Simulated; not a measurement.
Calculation: the program with frozen-core SC-NEVPT2@CASSCF(6e,6o)/cc-pVTZ // B3LYP-D3(BJ)/def2-TZVP.

Input:
```yaml
crystal:
  periodic: [false, false, false]
  atoms:
    - { symbol: C, position_ang: [-1.262854, -0.036024, 0.109088] }
    - { symbol: C, position_ang: [0.067351, 0.484875, 0.010813] }
    - { symbol: C, position_ang: [1.205914, -0.373876, -0.118252] }
    - { symbol: O, position_ang: [0.24137, 1.737655, 0.038794] }
    - { symbol: H, position_ang: [-2.082793, 0.660191, 0.204995] }
    - { symbol: H, position_ang: [-1.465997, -1.098081, 0.089953] }
    - { symbol: H, position_ang: [1.111921, -1.45088, -0.146977] }
    - { symbol: H, position_ang: [2.185087, 0.07614, -0.188412] }
basis:
  gaussian: { orbitals: cc-pVTZ }
correlation:
  method: sc_nevpt2
  active_space: { window: { electrons: 6, orbitals: 6 } }
magnetization:
  spin_polarized: false
  initial_magnetization: 2
```

Output:

```
Functional definition: HF
1021 factors; integrals over basis functions are off by at most 1.1e-3 eV
mean field evaluation 1: about -5188.3321 eV, gradient 3.3e1 eV
mean field evaluation 2: about -5188.3356 eV, gradient 3.3e1 eV
mean field evaluation 4: about -5190.9398 eV, gradient 5.9e0 eV
mean field evaluation 8: about -5191.0558 eV, gradient 2.2e-1 eV
mean field evaluation 16: about -5189.9252 eV, gradient 6.1e0 eV
mean field -5191.05829859 eV, -190.7678738473 hartree, gradient 9.0e-6 eV, S^2 2.000000; 1 other end points of the search recorded, 0 dependent functions left out
reference -5191.05829859 eV, -190.7678738473 hartree; 16, 14 occupied and 160, 162 virtual orbitals, 1021 factors
state -5193.21356309 eV, -190.8470783569 hartree
state -5193.21356309 eV, -190.8470783569 hartree; corrected -5209.30458870 eV, -191.4384126411 hartree
Total energy: -5209.30458870 eV, -191.4384126411 hartree
```
